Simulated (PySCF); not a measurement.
From results back to the method.

HC(GeH3)3, CH10Ge3.
Bonds: C1–Ge2, C1–Ge3, C1–Ge4. Hydrogens: H5 on C1; H6, H7, H8 on Ge2; H9, H10, H11 on Ge3; H12, H13, H14 on Ge4.

The closed-shell ground state was solved 3 times with PySCF (density fitting, gas phase), always in the pcSseg-1 (pcSseg-2 on Ge) basis (256 functions), with these functionals: B3LYP, PBE and PBE0. Isolated species at its PBE0-D3(BJ)/def2-SVP geometry, gas phase. The calculation is non-relativistic and has no spin–orbit coupling, an omission that weighs most on germanium.

```json
{"row": "P", "total energy (Eh)": "-6275.3811", "HOMO (eV)": "-8.23", "LUMO (eV)": "-0.13", "dipole (D)": "0.61"}
{"row": "Q", "total energy (Eh)": "-6274.2129", "HOMO (eV)": "-7.28", "LUMO (eV)": "-0.69", "dipole (D)": "0.60"}
{"row": "R", "total energy (Eh)": "-6274.3728", "HOMO (eV)": "-8.44", "LUMO (eV)": "0.08", "dipole (D)": "0.60"}
```

Task: Which functional belongs to which row?

Result: P = B3LYP, Q = PBE, R = PBE0. By rising HOMO–LUMO gap: PBE (GGA) 6.59 eV; B3LYP (global hybrid, 20 % exact exchange) 8.10 eV; PBE0 (global hybrid, 25 % exact exchange) 8.52 eV. Total energies of different functionals aren't bounds to one another; each is stationary for its own functional.

Wall times with 14 atoms in the input: B3LYP/pcSseg-1 Ge:pcSseg-2 NMR shielding, 55 s; PBE/pcSseg-1 Ge:pcSseg-2 NMR shielding, 58 s; PBE0/pcSseg-1 Ge:pcSseg-2 NMR shielding, 66 s. They ran on one thread of Arm Neoverse V2. Each time covers all that its run computed. The hosts were shared, so the times are rough.
